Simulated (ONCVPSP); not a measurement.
Pa: one change to an ONCV potential, before and after

ONCVPSP 4.0.1 input, shortened (lines: element, Z, core and valence counts, functional; n l f; lmax; l rc ep ncon nbas qcut; lloc lpopt rc5 dvloc0; l nproj debl; icmod fcfact rcfact), PBE, scalar-relativistic:

```
  Pa 91.00   13    5        4      upf
    1    0    2.00
    2    0    2.00
    2    1    6.00
    3    0    2.00
    3    1    6.00
    3    2   10.00
    4    0    2.00
    4    1    6.00
    4    2   10.00
    4    3   14.00
    5    0    2.00
    5    1    6.00
    5    2   10.00
    5    3    2.00
    6    0    2.00
    6    1    6.00
    6    2    1.00
    7    0    2.00
    3
    0    2.20    0.00    4    8    5.70
    1    2.60    0.00    4    7    5.60
    2    4.00    0.00    5    9    4.10
    3    2.10    0.00    3    8    9.10
    3    5    2.10    0.00
    0    2    3.80
    1    3    0.50
    2    2    2.70
    3    0    1.80
    1    0.25    0.00
```

In the p channel the program set the typed energies aside and used -0.823, 0.250, 0.750 Ha.

All-electron outer shells of the reference configuration (PBE, scalar-relativistic, ld1.x):

```csv
shell,level (eV),outermost node (bohr),outermost maximum (bohr)
5d,-93.11,0.43,0.82
6s,-45.67,0.80,1.39
6p,-22.40,0.91,1.65
7s,-4.16,1.79,3.54
6d,-2.37,1.10,2.46
5f,-2.35,0.45,1.11
```

Change: d: qcut 3.

Cutoffs: the cutoffs (Ha) at which the residual kinetic energy of the hardest occupied pseudo-wave falls to 1 and 0.1 mHa per electron; they do not see the model core or the augmentation charge, which bear on the density cutoff. Errors are all-electron minus pseudo energies relative to the spin-unpolarised reference configuration.

Task: Predict the effect on cutoff, ghosts and configuration errors.

Result: The potential gets neither clearly harder nor softer (29 Ha and 33 Ha → 29 Ha and 33 Ha); the bound ghosts move from s to d, s; of the 3 tests that both files solve, the error grows in 2 and shrinks in 0 by more than 15 % and 0.3 meV (median size 4.0 → 5.2 meV); the range in which the d phases agree narrows (upper end 3.7 → 0.5).

| quantity | base | changed |
| --- | --- | --- |
| cutoff, loose | 29 Ha | 29 Ha |
| cutoff, tight | 33 Ha | 33 Ha |
| loose cutoff by channel | s 12 Ha, p 9.2 Ha, d 4.5 Ha, f 29 Ha | s 12 Ha, p 9.2 Ha, d 3.7 Ha, f 29 Ha |
| bound ghosts | s | s, d |
| GHOST(+) flags under 300 eV | d at 100.7 eV, p at 110.5 eV | p at 110.5 eV |
| tests with a reliable result | 3 of 4 | 3 of 4 |
| error for 5f2 6s2 6p6 6d1 7s1, meV [ΔE 6.59 eV] | -3.9 | -4.4 |
| error for 5f2 6s2 6p6 6d1 7s0, meV [ΔE 18.41 eV] | -11 | -15 |
| error for 5f2 6s2 6p6 6d1 7s0 7p2, meV [ΔE 6.35 eV] | -4.0 | -5.2 |
| s: phases at 2.23 bohr within 0.05 rad from the reference energy up to (Ha; the scan ends near 5) | 3.1 | 3.1 |
| p: phases at 2.64 bohr within 0.05 rad from the reference energy up to (Ha; the scan ends near 5) | 4.0 | 4.0 |
| d: phases at 4.06 bohr within 0.05 rad from the reference energy up to (Ha; the scan ends near 5) | 3.7 | 0.5 |
| f: phases at 2.13 bohr within 0.05 rad from the reference energy up to (Ha; the scan ends near 5) | 0.8 | 0.8 |
| rms error of d²Exc/dni dnj with the model core, mHa | 1.13 | 1.11 |

 A true bound ghost makes a file unfit for plane-wave use even where its test errors are small: the radial tests pick states by their node count and pass the ghost by.

Run times: of two timed runs behind this, the shorter took 5.5 s of wall time and the longer 5.8 s, on one thread (processor not recorded).
